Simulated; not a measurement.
Tuning the range parameter of LC-ωPBE so that −HOMO meets the ionisation energy; basis def2-TZVP. System: CdMe(SeMe) (C₂H₆CdSe). The state is a singlet with charge 0. Geometry: PBE-D4/def2-SVP. The ionised state is a doublet.

Geometry of the singlet:

Cartesian coordinates in Å:
```
Cd 0.610 -0.758 -0.119
C 1.862 -1.258 1.524
H 1.247 -1.567 2.391
H 2.479 -0.383 1.811
H 2.533 -2.093 1.243
Se -0.844 -0.198 -2.062
C -1.823 1.346 -1.285
H -2.408 1.049 -0.396
H -2.520 1.687 -2.073
H -1.137 2.175 -1.032
```

In the def2 sets Cd takes a core potential; there is no spin–orbit coupling.

```
ω (1/bohr)  HOMO (eV)  LUMO (eV)  vertical IE (eV)  HOMO + IE (eV)
       0.1      -6.49      -0.16              8.08            1.60
       0.2      -7.55       0.63              8.10            0.55
       0.3      -8.25       0.99              8.13           -0.13
```

Question: Estimate the row for 0.15 bohr⁻¹.

Answer: 
```tsv
ω (1/bohr)	HOMO (eV)	LUMO (eV)	vertical IE (eV)	HOMO + IE (eV)
0.15	-7.07	0.31	8.09	1.02
```

Question: Where does the tuning condition hold?

Answer: Near ω = 0.28 bohr⁻¹, by linear interpolation.

Timing: 8 timed runs behind this (inputs of 10 atoms) needed 4.5 to 21 s of wall time each (median 8 s), on 4 threads of Intel Xeon at 2.5 GHz. Launch command: `dft run in.yaml --threads 4 --pin off --events-out ev --progress --plain --max-ram 3916MiB`. The hosts were shared, so the times are rough. The program was a development build.
